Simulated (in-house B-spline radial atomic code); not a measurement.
**The rutherfordium ion Rf⁷⁺: [Ne] 3s2 (3p1/2)1 (3p3/2)4 3d10 4s2 4p6 4d10 4f14 5s1 5p6 5d10 5f13 6s2 6p6 (with a hole in an inner shell)**

Computed with a B-spline radial code for spherical atoms: Dirac-Hartree-Fock, average of the jj configuration, Fermi nucleus of rms radius 5.95324 fm.

Screening seen three ways: the hydrogenic charge with the same mean radius, Z_r = [3n² - l(l+1)]/(2<r>), the one with the same energy, Z_e = n√(-2ε), and Slater's rules. Values are occupation-weighted means over j. An effective charge above Z reflects the relativistic contraction of the inner shells.

| shell | electrons | ε (eV) | <r> (bohr) | Z_r | Z_e | Slater |
| --- | --- | --- | --- | --- | --- | --- |
| 1s | 2 | -158410 | 0.01124 | 133.42 | 107.90 | 103.70 |
| 2s | 2 | -31501 | 0.0462 | 129.87 | 96.23 | 99.85 |
| 2p | 6 | -25708 | 0.04463 | 112.03 | 86.94 | 99.85 |
| 3s | 2 | -8478 | 0.121 | 111.55 | 74.89 | 93.10 |
| 3p | 5 | -6648.9 | 0.1297 | 96.37 | 66.32 | 93.10 |
| 3d | 10 | -5412.2 | 0.1182 | 88.81 | 59.83 | 83.85 |
| 4s | 2 | -2462.6 | 0.2598 | 92.39 | 53.81 | 77.10 |
| 4p | 6 | -1920.8 | 0.2813 | 81.76 | 47.53 | 77.10 |
| 4d | 10 | -1371.2 | 0.2929 | 71.70 | 40.16 | 65.85 |
| 4f | 14 | -880.2 | 0.2801 | 64.27 | 32.17 | 54.45 |
| 5s | 1 | -689.71 | 0.5248 | 71.45 | 35.60 | 47.70 |
| 5p | 6 | -501.98 | 0.5875 | 62.13 | 30.37 | 47.70 |
| 5d | 10 | -307.71 | 0.6731 | 51.25 | 23.78 | 34.85 |
| 6s | 2 | -188.25 | 1.094 | 49.37 | 22.32 | 17.05 |
| 6p | 6 | -134.86 | 1.293 | 40.98 | 18.89 | 17.05 |
| 5f | 13 | -133.69 | 0.8326 | 37.83 | 15.67 | 23.80 |

The least bound orbital is 6p3/2 at -125.5 eV, and it is also the most diffuse (<r> = 1.356 bohr). The part-filled 3p shell lies below the filled 6p shell in orbital energy.

For the 1s electron the small component carries 17.1 % of the norm, the zero-frequency Breit interaction raises the level by 783.9 eV, self-energy by 590.3 eV, and vacuum polarisation lowers it by 179.8 eV.

Run time: the calculation behind this took 1.5 s on one thread (processor not recorded).
